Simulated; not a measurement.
Reaction (cleavage of the Si–Si bond): `O[SiH2][SiH2][SiH3]` + `C=N` → `C=N[SiH2][SiH2]O` + SiH₄

Program: an electronic-structure code. Geometries: PBE0-D4/def2-TZVP. ΔE: electronic, gas phase. CCSD(T)/CBS is the MP2 limit (def2-TZVPP, def2-QZVPP) plus CCSD(T) − MP2 in def2-TZVPP, frozen cores. This one scheme is used for every species. Functionals use def2-TZVPP. B3LYP here is the variant with VWN-RPA as its local correlation; programs differ in this. HSE06 is defined as in plane-wave codes. Each species was taken in one conformer, which may not be the lowest.

`O[SiH2][SiH2][SiH3]`:

Cartesian coordinates in Å:
```
O -2.464 -0.871 -1.593
Si -1.481 0.192 -0.795
Si 0.396 -0.825 0.177
Si 1.725 0.778 1.244
H -2.071 -1.404 -2.286
H -2.331 0.806 0.255
H -0.998 1.271 -1.706
H -0.019 -1.867 1.158
H 1.205 -1.495 -0.883
H 2.922 0.154 1.868
H 2.177 1.796 0.257
H 0.939 1.465 2.304
```

`C=N`:

Cartesian coordinates in Å:
```
C 0.176 -0.248 0.244
N 0.154 0.780 -0.485
H -0.667 -0.933 0.388
H 1.095 -0.492 0.782
H -0.758 0.893 -0.929
```

`C=N[SiH2][SiH2]O`:

Cartesian coordinates in Å:
```
C 0.684 2.001 0.913
N 0.779 1.018 0.134
Si 0.647 -0.669 0.602
Si -1.076 -1.332 -0.852
O -0.894 -0.352 -2.169
H 0.554 1.914 2.003
H 0.732 3.024 0.523
H 0.385 -0.840 2.064
H 1.946 -1.310 0.267
H -0.987 -2.749 -1.290
H -2.406 -1.138 -0.206
H -0.366 0.433 -1.990
```

SiH₄:

Z-matrix (Å, degrees):
```
Si
H 1 1.485
H 1 1.485 2 109.5
H 1 1.485 2 109.5 3 -120.0
H 1 1.485 2 109.5 3 120.0
```

| level | ΔE (kcal/mol) | difference from CCSD(T)/CBS |
| --- | --- | --- |
| LDA (SPW92) | -5.1 | 0.9 |
| PBE-D4 | -3.3 | 2.7 |
| revPBE-D4 | -4.0 | 2.0 |
| B97M-V | -5.1 | 0.9 |
| PBE0-D4 | -3.7 | 2.3 |
| B3LYP-D4 | -7.3 | -1.3 |
| r2SCANh-D4 | -5.6 | 0.4 |
| r2SCAN0-D4 | -5.6 | 0.4 |
| HSE06-D4 | -3.7 | 2.3 |
| BHLYP-D4 | -8.1 | -2.1 |
| CAM-B3LYP-D4 | -8.3 | -2.3 |
| ωB97X-V | -6.3 | -0.3 |
| ωB97M-V | -7.4 | -1.4 |
| B2PLYP | -7.6 | -1.6 |
| PBE-QIDH | -5.6 | 0.4 |
| PBE | -2.9 | 3.1 |
| revPBE | -2.0 | 4.0 |
| r2SCAN | -5.5 | 0.5 |
| PBE0 | -3.5 | 2.5 |
| B3LYP | -6.8 | -0.8 |
| r2SCANh | -5.5 | 0.5 |
| r2SCAN0 | -5.5 | 0.5 |
| HSE06 | -3.5 | 2.5 |
| BHLYP | -8.1 | -2.1 |
| CAM-B3LYP | -8.1 | -2.1 |
| LC-ωPBE | -4.7 | 1.3 |
| RPA@PBE/def2-TZVPP | -6.1 | -0.1 |
| HF/def2-SVP | -8.6 | -2.6 |
| MP2/def2-SVP | -7.7 | -1.7 |
| CCSD/def2-SVP | -5.8 | 0.2 |
| CCSD(T)/def2-SVP | -5.8 | 0.2 |
| HF/def2-TZVPP | -9.3 | -3.3 |
| MP2/def2-TZVPP | -8.3 | -2.3 |
| SCS-MP2/def2-TZVPP | -8.6 | -2.6 |
| CCSD(T)/def2-TZVPP | -6.1 | -0.1 |
| HF/def2-QZVPP | -9.5 | -3.5 |
| MP2/def2-QZVPP | -8.4 | -2.4 |
| SCS-MP2/def2-QZVPP | -8.6 | -2.6 |
| HF/CBS(def2) | -9.5 | -3.5 |
| CCSD/CBS(def2) | -6.2 | -0.2 |
| CCSD(T)/CBS | -6.0 | 0 |

Largest T1 diagnostic among the species: 0.013.

In def2-TZVPP, CCSD(T) changes the Hartree–Fock value by +3.3 kcal/mol (the triples alone add +0.1 kcal/mol) and MP2 changes it by +1.0 kcal/mol. Leaving LDA and LC-ωPBE aside and taking each functional with its dispersion term where it has one, the values spread over 5.0 kcal/mol, from CAM-B3LYP-D4 to PBE-D4. LDA lies −2.2 kcal/mol from PBE without D4.

CCSD(T)/CBS has its own doubt, a few kJ/mol and more with outer-core shells, so smaller differences from it don't rank the levels.

Wall-clock times of runs on species here (5 to 12 atoms): revPBE-D4/def2-TZVPP single point (4 runs), 1 to 2.4 s each on 2 to 4 threads; CCSD(T)/def2-SVP single point (4 runs), 0.15 to 6 s each on 2 to 4 threads; B3LYP-D4/def2-TZVPP single point (4 runs), 0.65 to 6 s each on 2 to 4 threads; wB97X-V/def2-TZVPP single point (4 runs), 1.9 to 9.5 s each on 2 to 4 threads; CCSD(T)/def2-QZVPP single point (2 runs), 12 to 21 s each on 2 threads; PBE0-D4/def2-TZVP vibrational analysis (4 runs), 9 s to 3 min each on 2 to 4 threads. The processor was Arm Neoverse V1 (where recorded). Some hosts were shared, and the program was a development build.
